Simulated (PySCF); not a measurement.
C2HCl2, SMILES Cl[C]=CCl (connectivity only; charge and spin as stated), charge +1, multiplicity 1. Atoms are numbered in the order given.

```xyz
5

Cl    -0.1970    -2.0499     0.0000
C      0.3401    -0.5758     0.0000
C      0.7743     0.6506     0.0000
Cl    -0.3059     1.9745     0.0000
H      1.8642     0.8341     0.0000
```
Charge +1, spin multiplicity 1.

Coordinates come from a B3LYP-D3(BJ)/def2-SVP optimisation. The spin state was assumed, not searched. The isomer is the one that the SMILES or the coordinates give; other isomers of the formula were not compared.

These are TDA-PBE0/def2-SVPD run with PySCF values and carry that method's errors.

Vertical excitations. The molecule is in vacuum. State labels are in the subgroup Cs.

**Question.** List the lowest excited states. (Estimate from the structure and the level; the computed values follow.)

**Answer.** 
```json
[
 {"state": "S1", "symmetry": "A\"", "energy (eV)": "1.65", "λ (nm)": "752", "f": "0.000", "main pairs": "HOMO→LUMO 98 %"},
 {"state": "S2", "symmetry": "A'", "energy (eV)": "3.22", "λ (nm)": "385", "f": "0.007", "main pairs": "HOMO−1→LUMO 99 %"},
 {"state": "S3", "symmetry": "A\"", "energy (eV)": "4.46", "λ (nm)": "278", "f": "0.000", "main pairs": "HOMO−2→LUMO 99 %"},
 {"state": "S4", "symmetry": "A'", "energy (eV)": "6.20", "λ (nm)": "200", "f": "0.030", "main pairs": "HOMO→LUMO+1 60 %, HOMO−3→LUMO 29 %"},
 {"state": "S5", "symmetry": "A\"", "energy (eV)": "6.41", "λ (nm)": "193", "f": "0.000", "main pairs": "HOMO−1→LUMO+1 98 %"},
 {"state": "S6", "symmetry": "A\"", "energy (eV)": "6.45", "λ (nm)": "192", "f": "0.000", "main pairs": "HOMO−4→LUMO 97 %"},
 {"state": "S7", "symmetry": "A\"", "energy (eV)": "6.81", "λ (nm)": "182", "f": "0.002", "main pairs": "HOMO→LUMO+2 98 %"},
 {"state": "S8", "symmetry": "A'", "energy (eV)": "7.54", "λ (nm)": "164", "f": "0.502", "main pairs": "HOMO−3→LUMO 49 %, HOMO−2→LUMO+1 23 %, HOMO→LUMO+1 13 %"},
 {"state": "S9", "symmetry": "A'", "energy (eV)": "8.07", "λ (nm)": "154", "f": "0.005", "main pairs": "HOMO−1→LUMO+2 93 %"},
 {"state": "S10", "symmetry": "A\"", "energy (eV)": "8.08", "λ (nm)": "153", "f": "0.002", "main pairs": "HOMO→LUMO+3 93 %"},
 {"state": "T1", "symmetry": "A\"", "energy (eV)": "1.09", "λ (nm)": "1139", "f": "0", "main pairs": "HOMO→LUMO 97 %"},
 {"state": "T2", "symmetry": "A'", "energy (eV)": "2.82", "λ (nm)": "440", "f": "0", "main pairs": "HOMO−1→LUMO 99 %"},
 {"state": "T3", "symmetry": "A\"", "energy (eV)": "4.18", "λ (nm)": "296", "f": "0", "main pairs": "HOMO−2→LUMO 97 %"},
 {"state": "T4", "symmetry": "A'", "energy (eV)": "4.19", "λ (nm)": "296", "f": "0", "main pairs": "HOMO→LUMO+1 92 %"}
]
```
Triplets are in the Tamm–Dancoff approximation.
